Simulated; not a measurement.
Species: Pu I. Configuration: [Rn] 5f6 7s1.5 7p0.5 (fractional occupations, a model configuration).

Calculated with a radial shooting solver on a logarithmic mesh with Libxc functionals: scalar-relativistic Kohn-Sham, TASK exchange with Perdew-Wang LDA correlation, spin-unpolarised, spherical densities, finite nucleus; meta-GGA in the generalised Kohn-Sham scheme; Fermi nuclear charge, rms radius 5.8948 fm.

Energy parts (eV):
total: -804100.71
kinetic: 952961.12
electron-nucleus: -2042392.11
Hartree: 298583.61
exchange-correlation: -13253.32

Orbitals (lengths in bohr, moments of r in powers of bohr; <r^-3> diverges for s and p1/2):
| orbital | occ. | eigenvalue (eV) | <r^-3> | <r> | <1/r> |
|---|---|---|---|---|---|
| 1s | 2 | -122325.9 | - | 0.01323 | 127.4 |
| 2s | 2 | -23108.96 | - | 0.05551 | 30.07 |
| 2p | 6 | -19066.12 | 52050 | 0.05202 | 24.82 |
| 3s | 2 | -5892.818 | - | 0.1433 | 11.07 |
| 3p | 6 | -4773.331 | 12760 | 0.1480 | 9.600 |
| 3d | 10 | -3827.810 | 1387 | 0.1348 | 8.878 |
| 4s | 2 | -1529.330 | - | 0.3096 | 4.839 |
| 4p | 6 | -1162.356 | 3405 | 0.3342 | 4.237 |
| 4d | 10 | -801.6237 | 339.1 | 0.3463 | 3.826 |
| 4f | 14 | -422.6900 | 76.23 | 0.3405 | 3.483 |
| 5s | 2 | -345.2383 | - | 0.6414 | 2.196 |
| 5p | 6 | -229.7964 | 826.5 | 0.7230 | 1.889 |
| 5d | 10 | -109.9533 | 67.70 | 0.8460 | 1.572 |
| 6s | 2 | -52.8878 | - | 1.428 | 0.9289 |
| 6p | 6 | -25.0830 | 131.4 | 1.764 | 0.7352 |
| 7s | 1.5 | -4.3331 | - | 4.497 | 0.2771 |
| 5f | 6 | -2.2749 | 6.701 | 1.394 | 0.9825 |
| 7p | 0.5 | -1.1702 | 7.471 | 5.842 | 0.2085 |

The highest occupied level is 7p at -1.170 eV. Summed over all electrons, <r^2> = 111.8 bohr^2, which gives a Langevin (diamagnetic) susceptibility term of -88.5 x 10^-6 cm^3/mol. The density falls to 0.001 e/bohr^3 at r = 5.49 bohr. The electron density at the nucleus is 8.072e+06 e/bohr^3 (large components only).

Empty levels of this run are not shown, since the potential may be unsettled where no density lies.

Timing: the calculation behind this took 0.21 s of wall time on one thread (processor not recorded).
